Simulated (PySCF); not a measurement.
Isomers C4H12N2OSi:

A. `CC(=O)N[SiH2]N(C)C`
B. SMILES C=C[Si@](N)(NC)OC
C. `CC(C)[Si@H](N)C(N)=O`

Spectrum 1. ¹³C{¹H} NMR (computed): δ 177.7 (C), 40.6 (CH3), 24.5 (CH3).

Spectrum 2. ¹³C{¹H} NMR (computed): δ 183.0 (C), 20.2 (CH3), 18.6 (CH3), 18.2 (CH).

Spectrum 3. ¹³C{¹H} NMR (computed): δ 142.8 (CH), 139.6 (CH2), 52.0 (CH3), 29.3 (CH3).

All values are calculated (PySCF 2.14.0 with density-fitted response routines): GFN2-xTB geometry, shielding tensors at PBE0/pcSseg-1 (GIAO). Fast rotation and ring inversion assumed for equivalent nuclei, no solvent, non-relativistic, one conformer.

δ = σ(ref) − σ, references computed at the same level: ¹³C (σref 186.93) vs TMS. Acid and N–H amide carbonyl carbons lie up to 10 ppm further downfield in solution (hydrogen bonding). Shifts are as computed. Against solution values, carbons near 30 ppm lie about +3 ppm off and those near 130 ppm about +5 ppm. Of 1211 compounds with measured shifts, 218 miss one by over three times the rms of a fit or turn the order of signals round; such compounds aren't used in these exercises.

**Question.** Match each spectrum to its structure.

**Answer.** 1–A, 2–C, 3–B.

- Spectrum 1 (A): 3 ¹³C signals; δC 177.7 is an amide carbonyl carbon; δC 40.6 is a methyl carbon bonded to N.
- Spectrum 2 (C): 4 ¹³C signals; δC 20.2 is a methyl carbon; δC 18.6 is a methyl carbon.
- Spectrum 3 (B): 4 ¹³C signals; δC 142.8 is an alkene CH; δC 139.6 is a terminal =CH2 carbon.

Cost: 3 timed runs behind this (PBE0/pcSseg-1 NMR shielding; inputs of 20 atoms) needed 20 to 51 s of wall time each, on one thread of various AMD EPYC and Arm Neoverse processors. The hosts were shared with other jobs.
